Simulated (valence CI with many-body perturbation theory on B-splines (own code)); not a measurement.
**Cn LXXIX in brief**

Calculated by relativistic CI+MBPT: six valence electrons over a frozen Dirac-Fock core [Ar] 3d10, radial functions for each j: 9 s, 9 p, 8 d, 6 f, 3 g, 1 h, with the one-electron correlation potential Σ1, the two-electron term Σ2, the three-electron term Σ3, Breit, model QED; selected CI, second order for the rest, scaled by the run's own slope (own B-spline code, finite nucleus).

No measured spectrum was set against this ion. As an estimate, large intervals hold to a few tenths of a per cent, small ones and those within an open d or f shell to about a per cent. Among the levels kept, up to 700 cm⁻¹ of a level comes from second order outside the variational space, and about a tenth of that is noise between levels of different J, which matters for small intervals. The start configuration was taken from a lighter ion of the sequence.

Levels are named by their leading jj configuration (3d3/2^4 stands for four electrons in 3d with j = 3/2), which in mixed levels can hold well under half, so a name can repeat and another be missing.

Rates and lifetimes use the calculated energies. Strong lines usually hold to 10 to 20 %, long lifetimes can be off by a factor of two.

Q: What is the ground level?

A: (4s^2 4p1/2^2 4p3/2^2) J=2, composition 67 % 4s2.4p4 3P + 33 % 4s2.4p4 1D, g = 1.322.

Q: How well does LS coupling describe the low levels?

A: Among the lowest 20 levels the leading LS term, summed over configurations, holds 42 % on average. For single configurations the figures are 41 % in LS and 95 % in jj coupling. Terms mix most in the J = 2 level at 57.894 Ry, where the leading one holds 22 %.

Q: What is the ionisation energy?

A: 6498.7 eV.

Q: Where does the other parity begin?

A: At (4s^2 4p1/2^2 4p3/2 4d3/2) J=2, 21.962 Ry.

Q: What are the static dipole polarisabilities of the lowest levels?

A: (4s^2 4p1/2^2 4p3/2^2) J=2 0.00404; (4s^2 4p1/2^2 4p3/2^2) J=0 0.00403 bohr³, of which the core gives 0.000272.

Q: Name the longest-lived excited levels whose lifetime is computed, and their main decay.

A: (4s^2 4p1/2^2 4p3/2 4d3/2) J=0 at 22.374 Ry lives 5.05 s, mostly by M2 to (4s^2 4p1/2^2 4p3/2^2) J=2; (4s^2 4p1/2^2 4p3/2^2) J=0 at 1.176 Ry lives 78.9 ms, mostly by E2 to (4s^2 4p1/2^2 4p3/2^2) J=2; (4s^2 4p1/2^2 4p3/2 4d5/2) J=4 at 34.515 Ry lives 39.3 ns, mostly by M1 to (4s^2 4p1/2^2 4p3/2 4d3/2) J=3.

Q: Among levels below 89.502 Ry, which E1 lines absorb most strongly from the ground level?

A: to (4s^2 4p1/2^2 4p3/2 4d5/2) J=3 at 2.499 nm, f = 0.507; to (4s 4p1/2^2 4p3/2^3) J=2 at 1.070 nm, f = 0.251; to (4s 4p1/2^2 4p3/2^3) J=1 at 1.050 nm, f = 0.192.

Run time: the run behind this took 9.9 min on one thread of Intel Xeon at 2.3 GHz. The host was shared with other jobs, which can slow a run.
